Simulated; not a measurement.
Values are calculated unless marked as measured or tabulated.
Species: U42+. Configuration: [Kr] 4d10 4f4.

Code: a radial shooting solver on a logarithmic mesh with Libxc functionals. Model: scalar-relativistic Kohn-Sham, PBE, spin-polarised, spherical densities, finite nucleus; open shells are filled with parallel spins first (spin-orbit coupling, left out, can overturn this in heavy ions); Fermi nuclear charge, rms radius 5.8571 fm.

Energy parts (hartree):
total: -26897.4602
kinetic: 31762.5374
electron-nucleus: -64781.0529
Hartree: 6521.0299
exchange-correlation: -399.9747

Orbitals (lengths in bohr, moments of r in powers of bohr; <r^-3> diverges for s and p1/2; r(max) is where P^2 peaks):
| orbital | occ. | eigenvalue (hartree) | <1/r> | r(max) | <r^-3> |
|---|---|---|---|---|---|
| 1s up | 1 | -4324.562 | 122.5 | 0.008131 | - |
| 1s down | 1 | -4324.563 | 122.5 | 0.008131 | - |
| 2s up | 1 | -861.0663 | 28.89 | 0.04832 | - |
| 2s down | 1 | -861.0570 | 28.90 | 0.04832 | - |
| 2p up | 3 | -726.8025 | 24.15 | 0.04127 | 47500 |
| 2p down | 3 | -726.7942 | 24.15 | 0.04127 | 47500 |
| 3s up | 1 | -264.8677 | 10.70 | 0.1365 | - |
| 3s down | 1 | -264.6197 | 10.71 | 0.1365 | - |
| 3p up | 3 | -227.4553 | 9.373 | 0.1391 | 11650 |
| 3p down | 3 | -227.1927 | 9.382 | 0.1391 | 11680 |
| 3d up | 5 | -195.1757 | 8.691 | 0.1137 | 1295 |
| 3d down | 5 | -194.9737 | 8.699 | 0.1136 | 1298 |
| 4s up | 1 | -109.6553 | 4.918 | 0.2970 | - |
| 4s down | 1 | -109.3139 | 4.909 | 0.2971 | - |
| 4p up | 3 | -96.60271 | 4.397 | 0.3141 | 3525 |
| 4p down | 3 | -96.28854 | 4.389 | 0.3143 | 3508 |
| 4d up | 5 | -83.98770 | 4.057 | 0.3119 | 376.9 |
| 4d down | 5 | -83.67275 | 4.048 | 0.3121 | 374.7 |
| 4f up | 4 | -71.73683 | 3.789 | 0.2605 | 91.60 |
| 4f down | 0 | -71.35739 | 3.783 | 0.2610 | 91.31 |

The highest occupied level is 4f up at -1952.1 eV. Spin moment in Bohr magnetons: 4. Summed over all electrons, <r^2> = 3.030 bohr^2, which gives a Langevin (diamagnetic) susceptibility term of -2.4 x 10^-6 cm^3/mol. The spin density at the nucleus is -75.6 e/bohr^3 (1s 0.2, 2s -18.3, 3s -177.2, 4s 119.6).

Time and hardware: the run behind this took 0.21 s (wall time) on one thread (processor not recorded).
